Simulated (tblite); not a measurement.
HSe, charge -1, singlet, geometry from GFN2-xTB (a state made from the parent by changing its charge); GFN1-xTB (tblite).

tblite was given this input:
```
$ tblite run mol.xyz --method gfn1 --charge -1 --spin 0 --etemp 2000 --json tblite.json --no-restart

# file mol.xyz
2

Se    -0.00000000    -0.00000000    -0.03928507
H      0.00000000     0.00000000     1.33569224
```

It wrote (shortened):

```
xTB calculator
 | screened Coulomb repulsion
 | Coulomb electrostatics
 |  * isotropic Klopman-Ohno-Mataga-Nishimoto electrostatics
 |  * onsite third-order electrostatics
 | DFT-D3(BJ) dispersion correction

halogen bonding energy    0.0000000000000E+00 Eh
repulsion energy          1.2387123642448E-02 Eh
dispersion energy        -1.4403322554749E-04 Eh
number of electrons       8.0000000000000E+00 e
integral cutoff           2.0076194534669E+01 bohr

------------------------------------------------------------
  cycle        total energy    energy error   density error
------------------------------------------------------------
      1     -3.999446538555  -4.0116896E+00   4.8626125E-01
      2     -4.004688340382  -5.2418018E-03   2.3718246E-01
      3     -4.005236743569  -5.4840319E-04   3.2892503E-02
      4     -4.005237516733  -7.7316395E-07   9.4402142E-03
      5     -4.005240950742  -3.4340093E-06   1.5608254E-03
      6     -4.005241047032  -9.6290314E-08   1.3968398E-05
------------------------------------------------------------

electronic energy        -4.0174841374491E+00 Eh
total energy             -4.0052410470322E+00 Eh

Post processing:
 | Mayer-Wiberg bond orders

[Info] JSON dump of results written to 'tblite.json'
```
